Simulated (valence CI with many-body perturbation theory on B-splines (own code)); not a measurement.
## From CI to CI+MBPT in Lv103+

Calculated by configuration interaction combined with many-body perturbation theory (CI+MBPT): three valence electrons over a frozen Dirac-Fock core [Ne], a basis of 11 s, 11 p, 9 d, 7 f, 5 g, 2 h, 1 i functions for each j, with the one-electron correlation potential Σ1 (screened to all orders), the two-electron term Σ2, the three-electron term Σ3, Breit, model QED; selected single and double excitations, second order for the rest (own B-spline code, finite nucleus).

The last digits are not significant, and no measured levels were compared; by estimate large intervals hold to a few tenths of a per cent, small ones and those within an open d or f shell to about a per cent. The start configuration was taken from a lighter ion of the sequence.

Each rung adds one term. CI alone is the Dirac-Coulomb CI over the frozen core; QED comes last and gives the full result, which names the levels. Energies are above (3s^2 3p1/2) J=1/2 on the same rung, in eV.

Levels are named by their leading jj configuration (3d3/2^4 stands for four electrons in 3d with j = 3/2), which in mixed levels can hold well under half, so a name can repeat and another be missing. Letters in brackets count levels of one name in rising energy.

| Level | CI alone | Σ1 | Σ2 | Σ3 | Breit | QED | Full |
| --- | --- | --- | --- | --- | --- | --- | --- |
| (3s 3p1/2^2) J=1/2 | 323.0 | -0.60 | -0.23 | +0.04 | +27.14 | -20.59 | 328.7 |
| (3s^2 3p3/2) J=3/2 | 3762.5 | +0.91 | +0.42 | -0.01 | -40.84 | -1.15 | 3721.9 |
| (3s 3p1/2 3p3/2) J=3/2 [a] | 4024.3 | +0.32 | +0.65 | +0.05 | -15.58 | -21.30 | 3988.5 |
| (3s 3p1/2 3p3/2) J=5/2 | 4061.8 | +0.32 | +0.37 | +0.03 | -19.41 | -21.48 | 4021.6 |
| (3s 3p1/2 3p3/2) J=3/2 [b] | 4091.4 | +0.34 | +0.23 | 0.00 | -22.97 | -18.09 | 4050.9 |
| (3s 3p1/2 3p3/2) J=1/2 | 4112.6 | +0.32 | -0.18 | 0.00 | -15.52 | -21.51 | 4075.7 |
| (3s^2 3d3/2) J=3/2 | 4195.1 | +0.42 | -0.55 | -0.09 | -35.03 | -12.62 | 4147.2 |
| (3s 3p1/2 3d3/2) J=3/2 [a] | 4396.3 | -0.18 | +0.39 | 0.00 | -11.29 | -30.48 | 4354.8 |
| (3p1/2^2 3p3/2) J=3/2 | 4425.2 | -0.22 | -0.12 | 0.00 | +0.81 | -37.51 | 4388.2 |
| (3s 3p1/2 3d3/2) J=5/2 | 4441.9 | -0.15 | +0.16 | -0.05 | -19.13 | -29.32 | 4393.5 |
| (3s 3p1/2 3d3/2) J=1/2 | 4495.0 | -0.15 | -0.49 | -0.09 | -14.17 | -29.32 | 4450.8 |
| (3s 3p1/2 3d3/2) J=3/2 [b] | 4517.9 | -0.17 | -0.70 | -0.10 | -9.95 | -32.44 | 4474.6 |
| (3p1/2^2 3d3/2) J=3/2 | 4794.1 | -0.74 | -0.37 | -0.06 | +12.25 | -49.63 | 4755.6 |
| (3s^2 3d5/2) J=5/2 | 4825.2 | +0.94 | -0.08 | -0.10 | -52.11 | -7.74 | 4766.1 |
| (3s 3p1/2 3d5/2) J=5/2 [a] | 5091.9 | +0.35 | +0.09 | -0.09 | -25.91 | -28.08 | 5038.3 |
| (3s 3p1/2 3d5/2) J=7/2 | 5126.4 | +0.35 | -0.13 | -0.08 | -31.17 | -28.09 | 5067.3 |
| (3s 3p1/2 3d5/2) J=5/2 [b] | 5143.7 | +0.35 | -0.09 | -0.15 | -28.17 | -28.10 | 5087.6 |
| (3s 3p1/2 3d5/2) J=3/2 | 5145.0 | +0.35 | -0.25 | -0.09 | -25.36 | -28.17 | 5091.5 |
| (3p1/2^2 3d5/2) J=5/2 | 5481.3 | -0.24 | -0.65 | -0.09 | -0.10 | -48.46 | 5431.8 |

The middle columns are the shifts that each term adds.

How does the ionisation energy move along the ladder, and which term matters most?

CI alone 21753, + Σ1 21755, + Σ2 21756, + Σ3 21755, + Breit 21693, + QED 21684 eV. The largest step is Breit, -63 eV.

Timing: the run behind this took 1.8 min on one thread of Intel Xeon at 2.6 GHz (Ice Lake). The host was shared with other jobs.
